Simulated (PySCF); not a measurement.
Job file and geometry (Å, from GFN2-xTB) of an NMR shielding run on SMILES C1C(=C)[C@@H](Br)[C@H](F)C1, C6H8BrF, GIAO PBE0/pcSseg-1 NMR shielding, non-relativistic, gas phase in PySCF 2.14.0, density-fitted response routines; density fitting, a coarse starting grid and PySCF grid level 2 are the driver's defaults:

```
$ OMP_NUM_THREADS=1 python probes_run.py task.json out

{"job": {"kind": "nmr", "xc": "PBE0", "basis": "pcSseg-1"}, "charge": 0, "multiplicity": 1}
C      1.890911    -1.104684    -0.574449
C      0.773284    -0.486456    -0.234595
C     -0.528892    -1.135547     0.156456
C     -1.541236     0.012314     0.227485
C     -0.694886     1.229716     0.584830
F     -0.426509     1.240470     1.940061
C      0.616065     1.002705    -0.161636
Br     0.448337     1.765644    -1.972323
H      2.782769    -0.562120    -0.838488
H      1.950004    -2.178307    -0.608956
H     -0.413739    -1.599952     1.138705
H     -0.824668    -1.908874    -0.551592
H     -2.005419     0.183384    -0.744225
H     -2.321747    -0.156470     0.966689
H     -1.172227     2.189790     0.364039
H      1.460353     1.517332     0.296589
```

**Question.** Write the output of this run.

**Answer.** 
```
coarse grid: 63488 points
cycle   1  E = -2906.3841069237  dE = -1.467e-01  |g| = 8.583e-01  |ddm| = 3.727e+00
cycle   2  E = -2906.3471864945  dE =  3.692e-02  |g| = 8.109e-01  |ddm| = 1.024e+00
cycle   3  E = -2906.4396701429  dE = -9.248e-02  |g| = 2.410e-01  |ddm| = 7.840e-01
cycle   4  E = -2906.4489120850  dE = -9.242e-03  |g| = 6.782e-02  |ddm| = 2.278e-01
cycle   5  E = -2906.4498098609  dE = -8.978e-04  |g| = 2.045e-02  |ddm| = 8.211e-02
cycle   6  E = -2906.4499046678  dE = -9.481e-05  |g| = 5.207e-03  |ddm| = 2.168e-02
cycle   7  E = -2906.4499107215  dE = -6.054e-06  |g| = 9.021e-04  |ddm| = 5.297e-03
final grid: 134904 points
cycle   8  E = -2906.4499403116  dE =  1.180e-08  |g| = 1.096e-03  |ddm| = 3.115e-03
cycle   9  E = -2906.4499401174  dE =  1.942e-07  |g| = 1.441e-03  |ddm| = 2.486e-03
cycle  10  E = -2906.4499406098  dE = -4.925e-07  |g| = 1.669e-04  |ddm| = 1.307e-03
cycle  11  E = -2906.4499406163  dE = -6.434e-09  |g| = 3.844e-05  |ddm| = 1.881e-04
cycle  12  E = -2906.4499406165  dE = -2.760e-10  |g| = 8.991e-06  |ddm| = 3.999e-05
converged SCF energy = -2906.4499406165

GIAO shielding tensors (ppm)
atom      isotropic    diamagn.    paramagn.     s11        s22        s33       span
  0 C       62.793     249.364    -186.570    -52.573     77.777    163.176    215.748
  1 C       26.014     260.059    -234.045    -86.525     38.263    126.304    212.829
  2 C      154.609     244.172     -89.563    128.517    156.694    178.616     50.099
  3 C      153.349     247.643     -94.294    132.030    154.756    173.261     41.231
  4 C       82.492     240.538    -158.045     57.601     70.158    119.718     62.117
  5 F      364.285     473.686    -109.401    310.428    358.547    423.879    113.450
  6 C      122.142     244.723    -122.581    103.509    123.355    139.562     36.052
  7 Br    1977.484    3123.246   -1145.762   1132.120   1831.335   2968.998   1836.878
  8 H       25.686      29.750      -4.064     21.367     24.173     31.518     10.151
  9 H       25.909      29.641      -3.732     22.633     24.369     30.724      8.091
 10 H       28.851      28.928      -0.077     24.255     27.080     35.219     10.964
 11 H       28.957      29.045      -0.088     24.805     27.158     34.909     10.104
 12 H       29.304      29.102       0.202     25.277     28.244     34.392      9.114
 13 H       29.625      28.493       1.131     25.330     27.099     36.444     11.114
 14 H       26.395      29.297      -2.903     21.866     28.213     29.104      7.238
 15 H       26.897      30.224      -3.327     22.155     26.105     32.433     10.278
```

Relativistic effects, spin–orbit coupling among them, are left out; they matter for Br and for the light atoms bonded to it.

Size and cost of the density-fitted run: 200 basis functions, 72 s wall time on 1 thread of an Arm Neoverse N1, shared host; peak memory 0.84 GiB.
